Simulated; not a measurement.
The numbers below are computed, except where a source is named.
Species: Sg V. Configuration: [Rn] 5f14 6d(3/2: 1, 5/2: 0) 7s1 (not the ground configuration). Level of theory: Dirac Kohn-Sham, relativistic LDA (MacDonald-Vosko exchange, VWN5 correlation), spin-unpolarised, spherical densities, finite nucleus; Fermi nuclear charge, rms radius 5.97 fm (estimated from 0.836 A^(1/3) + 0.57 fm) (a radial shooting solver on a logarithmic mesh with Libxc functionals).

Radial electron density D(r) = 4 pi r^2 rho(r):

| r (bohr) | D(r) (e/bohr) |
|---|---|
| 0.001888 | 96.28 |
| 0.002198 | 109.6 |
| 0.002559 | 123.4 |
| 0.002979 | 137.2 |
| 0.003467 | 150.4 |
| 0.004069 | 162.7 |
| 0.004737 | 172.1 |
| 0.005515 | 178.4 |
| 0.00642 | 180.9 |
| 0.007474 | 179.5 |
| 0.008771 | 174.1 |
| 0.01021 | 166.8 |
| 0.01189 | 159.4 |
| 0.01384 | 154.7 |
| 0.01611 | 155.4 |
| 0.01891 | 163.6 |
| 0.02201 | 177.7 |
| 0.02562 | 194.2 |
| 0.02983 | 207.4 |
| 0.03472 | 211.6 |
| 0.04075 | 203.6 |
| 0.04744 | 188.6 |
| 0.05523 | 176.2 |
| 0.06429 | 176.1 |
| 0.07485 | 190.1 |
| 0.08713 | 207.7 |
| 0.1023 | 211.4 |
| 0.119 | 192.4 |
| 0.1386 | 162.6 |
| 0.1613 | 144.3 |
| 0.1878 | 148.7 |
| 0.2204 | 162.0 |
| 0.2566 | 156.9 |
| 0.2987 | 127.0 |
| 0.3477 | 89.92 |
| 0.4048 | 67.24 |
| 0.4751 | 62.37 |
| 0.553 | 62.73 |
| 0.6438 | 57.44 |
| 0.7495 | 46.73 |
| 0.8726 | 35.39 |
| 1.024 | 25.55 |
| 1.192 | 18.05 |
| 1.388 | 11.90 |
| 1.616 | 7.179 |
| 1.881 | 4.027 |
| 2.189 | 2.176 |
| 2.569 | 1.105 |
| 2.991 | 0.5331 |
| 3.482 | 0.2151 |
| 4.054 | 0.06650 |
| 4.719 | 0.01469 |
| 5.538 | 0.001949 |
| 6.447 | 0.0001784 |

D(r) has 5 maxima, at r = 0.00652, 0.0339, 0.0967, 0.231, 0.531 bohr, and minima at 0.0148, 0.0598, 0.168, 0.468 bohr, inside which lie 2.18, 10.70, 30.32, 63.81 electrons.

Timing: the calculation behind this needed 0.28 s of wall time on one thread (processor not recorded).
